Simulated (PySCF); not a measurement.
**Calculated properties of `CCC1=CCC(F)=C1`**

Compound: C7H9F.
Cartesian coordinates in Å at the PBE0-D3(BJ)/def2-SVP level; atoms count from 1:
```
atom  x, y, z in Å
C1     2.6487    0.4033   -0.2647
C2     1.7424   -0.8223   -0.3445
C3     0.2997   -0.5035   -0.1173
C4    -0.4759   -0.8951    0.9204
C5    -1.8538   -0.3300    0.7645
C6    -1.7328    0.4318   -0.5110
F7    -2.7665    1.0877   -1.0156
C8    -0.4947    0.3403   -1.0260
H9     2.3669    1.1626   -1.0108
H10    3.6992    0.1319   -0.4457
H11    2.5833    0.8753    0.7274
H12    1.8530   -1.2921   -1.3380
H13    2.0626   -1.5755    0.3922
H14   -0.1639   -1.5268    1.7528
H15   -2.1472    0.3300    1.6011
H16   -2.6353   -1.1075    0.6931
H17   -0.1447    0.7991   -1.9505
```

Structural features include: C=C double bond and C–F bond.

From PBE0-D3(BJ)/def2-SVP geometry optimisation, gas phase (PySCF):

* Point group: C1
* Rotational constants A, B, C: 4.522, 1.240, 1.041 GHz

CAM-B3LYP/def2-SVPD ground state and vertical TDDFT (core frozen in the response) (PySCF):

* Dipole moment: 1.44 D
* HOMO energy: -7.47 eV
* LUMO energy: 0.63 eV
* HOMO–LUMO gap: 8.10 eV
* Lowest singlet excitation: 5.04 eV (246 nm, f = 0.062)
* Strongest line among the 6 lowest singlet transitions: S1 at 5.04 eV (246 nm, f = 0.062)
* Static isotropic polarisability: 81.0 au
* Electronic spatial extent ⟨r²⟩ about the centre of nuclear charge: 1126 bohr²

Monoisotopic mass from the formula: 112.0688 u.

 S1 lies 3.06 eV below the HOMO–LUMO gap; its leading configuration is HOMO→LUMO, weight 0.97. With B = h/(8π²I), that is 505.379 GHz u Å² over I, the principal moments of inertia are 111.8, 407.5 and 485.4 u Å² (most abundant isotopes). The largest Löwdin shares of the HOMO are 0.28 on C4, 0.18 on C6, 0.17 on C3 and 0.15 on C8. In atomic units the dipole is 0.56 e·bohr (1 au = 2.5417 D). No computed singlet falls in the visible range (750 to 380 nm, 1.65 to 3.26 eV); S1 lies 1.78 eV above its blue end. In wavenumbers S1 is 40600 cm⁻¹ (1 eV = 8065.54 cm⁻¹). The polarisability is 12.00 Å³ as a volume (1 au = 0.148185 Å³), or 1.35 au for each of the 60 electrons.

For the TDDFT job (CAM-B3LYP/def2-SVPD), the run took 58 s on an Arm Neoverse V2 with one thread, shared host with 96 logical CPUs at a one-minute load of 42, and the process peaked at 1.2 GiB of memory.

One conformer stands for the species.
